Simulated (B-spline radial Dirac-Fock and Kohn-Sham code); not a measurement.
**Elastic scattering of 5.93 keV electrons by atomic radium**

Level of theory: relativistic (Dirac) partial waves in the static field of the Dirac-Fock atom with Furness-McCarthy exchange, without polarisation or absorption potentials; an atomic code on a B-spline grid.

```csv
θ (°),dσ/dΩ (a₀²/sr),Sherman function
5,41.5,0.000
10,5.69,-0.001
15,1.73,-0.003
20,0.774,0.000
25,0.407,0.010
30,0.242,0.024
35,0.158,0.030
40,0.110,0.022
45,0.0801,-0.004
50,0.0613,-0.044
55,0.0494,-0.083
60,0.0417,-0.104
65,0.0365,-0.098
70,0.0327,-0.063
75,0.0294,-0.007
80,0.0264,0.062
85,0.0232,0.135
90,0.0200,0.204
95,0.0167,0.262
100,0.0136,0.295
105,0.0111,0.281
110,0.00931,0.191
115,0.00861,0.022
120,0.00919,-0.162
125,0.0112,-0.276
130,0.0146,-0.308
135,0.0194,-0.289
140,0.0254,-0.250
145,0.0322,-0.208
150,0.0394,-0.168
155,0.0466,-0.133
160,0.0534,-0.101
165,0.0592,-0.073
170,0.0637,-0.047
175,0.0665,-0.023
```

The total elastic cross section is 6.15 a₀², the first transport cross section 0.380 a₀² and the second, weighted with (3/2) sin²θ, 0.496 a₀². The mean deflection is ⟨1 − cos θ⟩ = 0.0618, and 2.1 % of the collisions scatter beyond 90°.

On this grid of angles the cross section has a minimum near 115°.

Phase shifts modulo π (rad) for κ = −1 to −5: -0.986, 0.238, -1.256, 0.696, -0.180.

Values without a named source are computed, but for edge energies of neutral atoms, which are taken from tables.
